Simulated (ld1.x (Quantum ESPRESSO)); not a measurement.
Pseudopotential generation for antimony (Sb): TM, PBE, scalar-relativistic.

Sb, norm-conserving Troullier–Martins (Kleinman–Bylander form), made with ld1.x (Quantum ESPRESSO) 7.5 (PBE, scalar-relativistic). Core [Ar] 3d10 4s2, reference 4p6 4d10 5s2 5p3. Waves: 5s (bound): rc 1.40 bohr; 4d (bound): rc 0.95 bohr; 4p (bound): rc 1.05 bohr. Local part: the p channel. Core correction: a·sin(br)/r model core inside 0.45 bohr.

Occupied shells without a wave of their own: 5p. They enter only through the test configuration that unscreens the potential, and ld1.x also counts them in the model core charge.

What the tests gave:

| Quantity | Value |
| --- | --- |
| Cutoffs needed | 180 Ry and 230 Ry (the cutoffs (Ry, on a coarse ladder) from which the occupation-weighted sum of valence levels, in a spherical-Bessel basis at the reference potential, stays within 10 and 1 mRy of its value at 400 Ry) |
| Ghost test | ghost state, extra bound levels that the all-electron valence spectrum of the same l lacks: s at -46.0 eV; a true bound ghost makes a file unfit for plane-wave use (spherical-Bessel basis up to 400 Ry, 20 bohr box) |
| Largest excitation error | -1761 meV (all-electron minus pseudo) for 4p6 4d10 5s2 5p0, out of 7 test configurations |

Note: ghost state, extra bound levels that the all-electron valence spectrum of the same l lacks: s at -46.0 eV. A true bound ghost makes a file unfit for plane-wave use. ld1.x takes every shell without a wave as core, so the model core holds the 5p electrons as well and exchange and correlation see them twice. This cancels in the reference configuration, but the file is broken for other ones, and its errors say nothing about a proper core correction.

Generation and tests took about 1.6 s on one core of a shared server CPU.
